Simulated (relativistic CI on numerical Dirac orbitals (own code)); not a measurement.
## Inner-shell lines of Gd LX

Method of calculation: Dirac-Coulomb-Breit CI, KLI orbitals optimised for each configuration, model QED, valence Slater integrals scaled by 0.9 (own radial code, finite nucleus).

Configuration list: 1s²2s²2p, 1s2s²2p², 1s2s²2p3p, 1s²2s2p², 1s2s2p³, 1s2s2p²3p. Levels of other configurations are missing.

The table holds the strongest lines. The upper levels have an inner-shell vacancy. Auger decay, open to those above the ionisation limit, is not computed, and radiative decays to configurations outside the model are missing too. Absolute energies can be off by a few tenths of a per cent, and at this charge the scaling can make term splittings too narrow, so close lines can change order. LS names give the leading component, which can be well under half, for lower levels too. Brackets number the levels in order of energy.

```csv
λ (Å),Upper,Lower,A (s⁻¹),gA (s⁻¹)
0.289178,1s2s2p³ ⁴P°5/2 [16],1s²2s2p² ²D5/2 [5],4.01e+15,2.40e+16
0.289001,1s2s2p³ ²D°5/2 [26],1s²2s2p² ²P3/2 [10],3.10e+15,1.86e+16
0.288954,1s2s2p³ ⁴P°5/2 [16],1s²2s2p² ⁴P3/2 [4],4.98e+15,2.99e+16
0.288939,1s2s2p³ ⁴D°7/2 [24],1s²2s2p² ⁴P5/2 [8],6.26e+15,5.00e+16
0.288868,1s2s2p³ ⁴P°3/2 [28],1s²2s2p² ²S1/2 [9],6.29e+15,2.51e+16
0.288842,1s2s²2p² ⁴P3/2 [12],1s²2s²2p ²P°3/2 [3],4.01e+15,1.60e+16
0.288823,1s2s²2p² ⁴P1/2 [11],1s²2s²2p ²P°1/2 [1],9.72e+15,1.94e+16
0.288803,1s2s²2p² ²D5/2 [13],1s²2s²2p ²P°3/2 [3],6.49e+15,3.89e+16
0.28874,1s2s2p³ ²P°3/2 [17],1s²2s2p² ²D5/2 [5],4.23e+15,1.69e+16
0.288713,1s2s2p³ ²D°3/2 [30],1s²2s2p² ²P3/2 [10],5.85e+15,2.34e+16
0.288638,1s2s2p³ ⁴S°3/2 [25],1s²2s2p² ⁴P5/2 [8],4.79e+15,1.92e+16
0.288456,1s2s2p³ ²D°5/2 [32],1s²2s2p² ²P3/2 [10],3.42e+15,2.05e+16
0.288183,1s2s2p³ ²P°3/2 [19],1s²2s2p² ²D5/2 [5],4.06e+15,1.62e+16
0.284019,1s2s2p³ ⁴D°7/2 [24],1s²2s2p² ²D5/2 [5],3.57e+15,2.85e+16
0.283968,1s2s2p³ ⁶S°5/2 [23],1s²2s2p² ⁴P3/2 [4],3.16e+15,1.90e+16
0.283883,1s2s2p³ ²P°3/2 [17],1s²2s2p² ⁴P1/2 [2],1.03e+16,4.10e+16
0.283655,1s2s2p³ ²S°1/2 [29],1s²2s2p² ²P1/2 [6],1.08e+16,2.15e+16
0.283628,1s2s2p³ ²P°3/2 [35],1s²2s2p² ²S1/2 [9],5.31e+15,2.12e+16
0.283625,1s2s2p³ ²D°3/2 [30],1s²2s2p² ²D3/2 [7],1.23e+16,4.90e+16
0.283621,1s2s2p³ ²P°1/2 [18],1s²2s2p² ⁴P1/2 [2],1.19e+16,2.37e+16
0.283603,1s2s²2p² ²P1/2 [14],1s²2s²2p ²P°1/2 [1],1.30e+16,2.60e+16
0.283567,1s2s²2p² ⁴P5/2 [20],1s²2s²2p ²P°3/2 [3],3.36e+15,2.02e+16
0.283536,1s2s2p³ ²D°5/2 [26],1s²2s2p² ²D5/2 [5],1.28e+16,7.69e+16
0.283514,1s2s2p³ ⁴S°3/2 [25],1s²2s2p² ⁴P3/2 [4],1.50e+16,6.01e+16
0.283482,1s2s2p³ ⁴P°5/2 [34],1s²2s2p² ⁴P5/2 [8],9.43e+15,5.66e+16
0.283439,1s2s²2p² ²D3/2 [15],1s²2s²2p ²P°1/2 [1],1.16e+16,4.63e+16
0.283413,1s2s2p³ ⁴P°3/2 [28],1s²2s2p² ²D5/2 [5],7.30e+15,2.92e+16
0.283381,1s2s2p³ ²D°3/2 [31],1s²2s2p² ²P1/2 [6],5.36e+15,2.14e+16
0.283377,1s2s2p³ ²D°5/2 [32],1s²2s2p² ²D3/2 [7],4.15e+15,2.49e+16
0.283357,1s2s2p³ ²P°1/2 [36],1s²2s2p² ²P3/2 [10],1.68e+16,3.36e+16
0.283269,1s2s2p³ ⁴P°1/2 [27],1s²2s2p² ⁴P3/2 [4],8.62e+15,1.72e+16
0.283266,1s2s²2p² ²P3/2 [21],1s²2s²2p ²P°3/2 [3],1.89e+16,7.56e+16
0.283123,1s2s²2p² ²S1/2 [22],1s²2s²2p ²P°3/2 [3],9.60e+15,1.92e+16
0.283109,1s2s2p³ ²P°3/2 [37],1s²2s2p² ²P3/2 [10],8.98e+15,3.59e+16
0.283091,1s2s2p³ ²P°3/2 [35],1s²2s2p² ⁴P5/2 [8],1.36e+16,5.46e+16
```

The run behind this took 0.27 s (wall time) on one thread (processor not recorded).
